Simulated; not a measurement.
Reactions of BH$_{4}$InTe, SMILES `[InH2][BH][TeH]`.

Isolated molecules relaxed with PBE0-D4/def2-TZVP; ΔE leaves out vibrations. CCSD(T)/CBS adds triple-zeta CCSD(T) − MP2 to the extrapolated MP2 energy (def2 sets, frozen cores). This one scheme is used for every species. def2 core potentials past Kr. For In, Te outer-core shells are correlated without core-valence functions, which leaves a few kJ/mol of doubt a bond. Each species was taken in one conformer, which may not be the lowest.

**Question.** Order these by ΔE at CCSD(T)/CBS, lowest first. (Estimate.)
A. `[InH2][BH][TeH]` + CH₄ → `CB[TeH]` + `[InH3]`
B. `[InH2][BH][TeH]` + CH₃SH → `CSB[TeH]` + `[InH3]`
C. `[InH2][BH][TeH]` + H₂ → `B[TeH]` + `[InH3]`
D. `[InH2][BH][TeH]` + NH₃ → `[NH2][InH2]` + `B[TeH]`

**Answer.** B (-17.5 kcal/mol), D (-3.5 kcal/mol), C (-1.3 kcal/mol), A (+3.4 kcal/mol).

Largest T1 diagnostic: 0.016, for `[InH2][BH][TeH]`.

Wall-clock times of runs on species here: PBE0-D4/def2-TZVP vibrational analysis (10 runs), 0.15 s to 1.8 min each. They ran on 2 to 4 threads of various AMD EPYC, Arm Neoverse and Intel Xeon processors (where recorded). Some shared hosts; development build.
